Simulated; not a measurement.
Species: the seaborgium ion Sg4+. Configuration: [Rn] 5f14 6d2 (the NIST ground configuration). Method: scalar-relativistic Kohn-Sham, PBE, spin-unpolarised, spherical densities, finite nucleus; Fermi nuclear charge, rms radius 5.97 fm (estimated from 0.836 A^(1/3) + 0.57 fm); computed with a radial shooting solver on a logarithmic mesh with Libxc functionals.

Normalised radial functions P(r) = r R(r), r in bohr:

r	5s
0.001354	0.2877
0.001835	0.3241
0.002487	0.3537
0.003344	0.3682
0.004532	0.3566
0.006093	0.3054
0.008258	0.1968
0.0111	0.0288
0.01505	-0.1951
0.02023	-0.4123
0.02742	-0.5300
0.03716	-0.4068
0.04996	0.0024
0.0677	0.5415
0.09102	0.7308
0.1234	0.1768
0.1659	-0.7544
0.2248	-0.9583
0.3022	0.1440
0.4096	1.4856
0.5551	1.6117
0.7463	0.8388
1.011	0.2174
1.36	0.0282
1.843	0.0014
2.478	0.0000
3.358	0.0000
4.515	0.0000
6.119	0.0000

5s: eigenvalue -619.74 eV, 4 radial nodes at r = 0.0116, 0.0499, 0.131, 0.294 bohr, <r> = 0.506 bohr, 90 % of the charge inside 0.712 bohr.

The run behind this took 0.24 s of wall time on one thread of Arm Neoverse N1. The host was shared with other jobs, which can slow a run.
